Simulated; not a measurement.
All-electron atom: Li2+ in 2s1 (not the ground configuration).

Calculated with a radial shooting solver on a logarithmic mesh with Libxc functionals: non-relativistic Kohn-Sham, PBE, spin-polarised, spherical densities, point nucleus; open shells are filled with parallel spins first.

Energy parts (hartree):
part                    energy
total                 -1.15064
kinetic                1.14542
electron-nucleus      -2.27037
Hartree                0.23025
exchange-correlation  -0.25594

Orbitals (lengths in bohr, moments of r in powers of bohr):
[
 {"orbital": "2s up", "occ.": "1", "eigenvalue (hartree)": "-0.99169", "<1/r>": "0.7568"}
]

The highest occupied level is 2s up at -26.985 eV. The density falls to 0.001 e/bohr^3 at r = 3.17 bohr. The electron density at the nucleus is 1.11 e/bohr^3. Summed over all electrons, <r^2> = 4.471 bohr^2, which gives a Langevin (diamagnetic) susceptibility term of -3.54 x 10^-6 cm^3/mol.

Timing: the run behind this took 0.03 s (wall time) on one thread (processor not recorded).
